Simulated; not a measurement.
Ideal-gas functions of `[NH2][Zn][O][SiH3]` at 600 K and 1 bar, from a frequency run at PBE0-D4/def2-TZVP.

Molar mass 128.52 g/mol, point group C1 (symmetry number 1), electronic degeneracy 1, moments of inertia 12.999, 358.705, 363.193 u Å². Harmonic wavenumbers (cm⁻¹, unscaled): 20, 57, 66, 159, 171, 456, 485, 698, 726, 734, 794, 955, 959, 996, 1057, 1565, 2178, 2187, 2213, 3556, 3646.

Use S(trans) = R[1.5 ln M + 2.5 ln T − 1.1517]; rotational temperatures θ = 24.2544 K / I; S(rot) = R[ln(√π/σ · √(T³/θAθBθC)) + 1.5]; for each mode x = 1.438777 ν̃/T, S = R[x/(eˣ − 1) − ln(1 − e⁻ˣ)] and H = RT x/(eˣ − 1); 1 cm⁻¹ = 0.0119627 kJ/mol; R = 8.31446 J/(mol·K).

By hand: the entropy, in J/(mol·K).

Translation 184.0. Rotation: θ = 1.8659, 0.0676, 0.0668 K, giving 116.9. Vibration, mode by mode: 33.57, 24.87, 23.65, 16.38, 15.78, 7.97, 7.51, 4.94, 4.68, 4.61, 4.11, 3.03, 3.01, 2.81, 2.50, 0.95, 0.28, 0.28, 0.26, 0.02, 0.01, in all 161.2. Electronic 0.0. Sum 462.1 J/(mol·K).

By hand: H − E and G − E in kJ/mol, counted from the electronic energy.

Zero-point energy ½ × 23678 × 0.0119627 = 141.6; thermal vibration 40.6; translation, rotation and pV give 4 RT = 20.0. H − E = 202.2 kJ/mol, and G − E = 202.2 − 600 × 462.1/1000 = -75.1 kJ/mol.

Vibration gives 35 % of the entropy, 82.1 J/(mol·K) of it from the modes under 150 cm⁻¹: soft modes count most, and the harmonic formula is weakest for them. The sum counts one conformer and one mirror image; others add a mixing term.

Wall-clock times of runs on this molecule (9 atoms): PBE0-D4/def2-TZVP vibrational analysis, 1.9 min; PBE0-D4/def2-TZVP relaxation, 2.1 min. They ran on 4 threads of Arm Neoverse V1. The hosts were shared, and the program was a development build.
